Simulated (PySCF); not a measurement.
Sb(Me)(TeH)2 (CH₅SbTe₂), SMILES [CH3][Sb]([TeH])[TeH].

Coordinates come from a B3LYP-D3(BJ)/def2-SVP optimisation. The structure was generated by enumeration; whether it is a known compound was not checked. The def2 effective core potentials stand for the cores of Sb, Te; spin–orbit coupling is left out.

Method: TDA-PBE/def2-SVPD in PySCF.

Vertical excitations.  State labels are in the subgroup Cs.

Computed lowest excited states:
```csv
state,symmetry,energy (eV),λ (nm),f,main pairs
S1,A",2.88,430,0.039,HOMO→LUMO 91 %
S2,A',2.98,416,0.001,HOMO−1→LUMO 91 %
S3,A',3.16,392,0.007,HOMO→LUMO+1 92 %
S4,A",3.73,333,0.068,HOMO−1→LUMO+1 73 %
S5,A",3.98,311,0.055,HOMO→LUMO+2 86 %
S6,A',4.17,298,0.003,"HOMO−1→LUMO+2 59 %, HOMO→LUMO+3 40 %"
S7,A",4.19,296,0.001,HOMO→LUMO+4 98 %
S8,A',4.28,290,0.016,"HOMO−2→LUMO 54 %, HOMO→LUMO+3 18 %, HOMO−1→LUMO+2 18 %"
S9,A',4.37,284,0.050,"HOMO→LUMO+3 38 %, HOMO−2→LUMO 28 %, HOMO−1→LUMO+2 21 %, HOMO−1→LUMO+4 6 %"
S10,A',4.49,276,0.014,HOMO−1→LUMO+4 93 %
T1,A",2.38,521,0,HOMO→LUMO 100 %
T2,A',2.66,466,0,HOMO−1→LUMO 98 %
T3,A',2.92,425,0,HOMO→LUMO+1 99 %
T4,A",3.09,402,0,HOMO−1→LUMO+1 98 %
```
Triplets are in the Tamm–Dancoff approximation.
